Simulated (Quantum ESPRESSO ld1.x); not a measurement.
These are the eigenvalues of the occupied orbitals of an atom or ion with whole-number occupations (hartree). All-electron calculation, Dirac Kohn-Sham, Engel-Vosko exchange with Perdew-Wang LDA correlation, spin-unpolarised, spherical densities, point nucleus. Program: ld1.x of Quantum ESPRESSO 7.5.

orbital  eigenvalue
1s1/2      -5513.66
2s1/2      -1073.29
2p1/2      -1036.99
2p3/2      -798.262
3s1/2      -280.043
3p1/2      -263.802
3p3/2      -207.306
3d3/2      -183.209
3d5/2      -172.557
4s1/2      -76.0376
4p1/2      -68.5543
4p3/2      -53.0803
4d3/2      -41.7024
4d5/2      -38.9948
4f5/2      -24.0050
4f7/2      -23.2437
5s1/2      -18.2699
5p1/2      -15.1681
5p3/2      -11.1098
5d3/2      -6.67657
5d5/2      -6.08115
6s1/2      -3.24323
6p1/2      -2.30353
6p3/2      -1.65435
5f5/2      -1.18419
5f7/2      -1.09386
6f5/2      -0.23845

Which element is it, and in what charge state? The configuration may be excited. Open shells, if any, fill j = l - 1/2 first.

Answer. Z = 102, nobelium, charge +2: No2+ in [Rn] 5f13 6f1. The list shows which subshells hold electrons but not how many an open one holds; the 1s level, -5513.7 hartree, gives Z - s = 105.0 by -(Z - s)^2/2, which with screening and relativity narrows Z to a few neighbours, and the depths of the outer levels then fix element, charge and occupations together.

Time and hardware: the run behind this took 1.3 s on one thread of Intel Xeon at 2.6 GHz. The host was shared, so the time is rough.
